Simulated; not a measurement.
All-electron atom: Cm VI in [Rn] 5f2 6d1 7s2 (not the ground configuration). All-electron calculation, scalar-relativistic Kohn-Sham, LDA (Slater exchange, Perdew-Wang correlation), spin-polarised, spherical densities, finite nucleus; open shells are filled with parallel spins first (spin-orbit coupling, left out, can overturn this in heavy ions); Fermi nuclear charge, rms radius 5.8153 fm. Program: a radial shooting solver on a logarithmic mesh with Libxc functionals.

Radial electron density D(r) = 4 pi r^2 rho(r):

```
   r/bohr * D(r) (the largest magnitude, 190, reaches the edge; | marks zero)
 0.002068 |                 *
 0.002408 |                    *
 0.002803 |                        *
 0.003263 |                           *
 0.003799 |                              *
 0.004423 |                                 *
 0.005149 |                                    *
 0.005994 |                                      *
 0.006978 |                                       *
 0.008123 |                                        *
 0.009457 |                                       *
  0.01101 |                                      *
  0.01282 |                                    *
  0.01492 |                                   *
  0.01737 |                                   *
  0.02038 |                                     *
  0.02373 |                                         *
  0.02762 |                                              *
  0.03216 |                                                   *
  0.03744 |                                                      *
  0.04359 |                                                      *
  0.05074 |                                                  *
  0.05907 |                                             *
  0.06877 |                                           *
  0.08006 |                                            *
   0.0932 |                                                 *
   0.1085 |                                                     *
   0.1263 |                                                  *
    0.147 |                                           *
   0.1712 |                                   *
   0.1993 |                                *
   0.2339 |                                    *
   0.2722 |                                      *
   0.3169 |                                   *
    0.369 |                          *
   0.4295 |                  *
   0.5001 |             *
   0.5821 |            *
   0.6777 |           *
    0.789 |         *
   0.9185 |      *
    1.069 |    *
    1.245 |   *
    1.449 |  *
    1.687 | *
    1.964 |*
    2.286 |*
    2.683 *
    3.124 *
    3.636 *
    4.233 *
    4.928 *
    5.737 *
    6.679 *
```

D(r) has 4 maxima, at r = 0.00787, 0.0399, 0.112, 0.272 bohr, and minima at 0.0162, 0.0704, 0.196 bohr, inside which lie 1.83, 10.82, 30.20 electrons.

The run behind this needed 0.31 s (wall time) on one thread (processor not recorded).
